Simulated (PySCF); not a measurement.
**Simulated characterisation data**

- GIAO PBE0/pcSseg-1 shieldings
- geometry: GFN2-xTB
- code: PySCF
- non-relativistic Hamiltonian, gas phase, equivalent nuclei averaged, single conformer

δ = σ(ref) − σ, references computed at the same level: ¹H (σ = 31.72 ppm), ¹³C (σ = 186.93 ppm) vs TMS. Splittings of carbon signals by F and P are missing where no couplings were computed. Where no couplings were computed, multiplicities follow the n + 1 count of equivalent neighbours, and m marks all less simple cases (inequivalent or close neighbours, rings, F or P nearby). Shifts are as computed. Against solution values, carbons near 30 ppm lie about +3 ppm off and those near 130 ppm about +5 ppm; carbons on Cl a further +6 ppm. Of 1211 compounds with measured shifts, 218 miss one by over three times the rms of a fit or turn the order of signals round; such compounds aren't used in these exercises. Carbons bonded to Cl come out too deshielded.

Compound 1 (C7H7Cl). ¹H NMR (500 MHz, computed): δ 6.78 (m, 1H), 6.72 (m, 1H), 6.55 (d, 1H), 6.55 (t, 1H), 6.30 (d, 1H), 4.54 (d, 2H). ¹³C{¹H} NMR (computed): δ 153.5, 144.9, 142.2, 140.4, 132.6, 123.1, 48.8. Structure: `ClCC=C1C=CC=C1`.

Compound 2 (C4H11F3OSi2). ¹H NMR (500 MHz, computed): δ 4.95 (m, 1H), 4.00 (d, 3H), 3.96 (s, 3H), 1.34 (d, 3H), 0.23 (m, 1H). ¹³C{¹H} NMR (computed): δ 138.0 (C), 55.0 (CH3), 12.9 (CH3), 2.7 (CH). Structure: SMILES FC([Si@@H](OC)[C@@H](C)[SiH3])(F)F.

Of two timed runs behind this (PBE0/pcSseg-1 NMR shielding; inputs of 15 to 21 atoms), the shorter took 37 s of wall time and the longer 2.5 min, on one thread of AMD EPYC 7571 or Arm Neoverse V2. The hosts were shared with other jobs, which can slow a run.
